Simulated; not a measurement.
C2H8OSSi can be A, `CSC(O)[SiH3]`, or B, `COCS[SiH3]`.

Calculated with an electronic-structure code (gas phase, PBE0-D4/def2-TZVP geometries, no zero-point term in ΔE). CBS: MP2 limit from def2 TZ/QZ plus the TZ coupled-cluster correction, frozen cores. DFT in def2-TZVPP. B3LYP here is the variant with VWN-RPA as its local correlation; programs differ in this. Each species was taken in one conformer, which may not be the lowest.

(1) Which is lower in electronic energy at CCSD(T)/CBS, and by how much? (An estimate is asked.)

(2) Give E(B) − E(A) in kcal/mol with CCSD/def2-TZVPP, B2PLYP, HF/def2-TZVPP, CCSD(T)/def2-TZVPP, PBE-D4, ωB97M-V, B3LYP-D4. (An estimate is asked.)

Largest T1 diagnostic: 0.012.

Results:

(1) The calculation gave: B, by 10.6 kcal/mol.

(2) Computed: CCSD/def2-TZVPP -11.6, B2PLYP -11.7, HF/def2-TZVPP -14.4, CCSD(T)/def2-TZVPP -11.5, PBE-D4 -11.0, ωB97M-V -10.9, B3LYP-D4 -12.1. None reverses the order clearly.

In def2-TZVPP, CCSD(T) changes the Hartree–Fock value by +2.9 kcal/mol (the triples alone add +0.2 kcal/mol) and MP2 changes it by +3.4 kcal/mol.

Wall-clock times of runs on species here (13 atoms): PBE-D4/def2-TZVPP single point (2 runs), 2.5 to 2.6 s each; CCSD(T)/def2-TZVPP single point (2 runs), 3.1 to 3.7 min each. They ran on 4 threads of AMD EPYC 7R43 or Arm Neoverse V2. The hosts were shared with other jobs. The program was a development build.
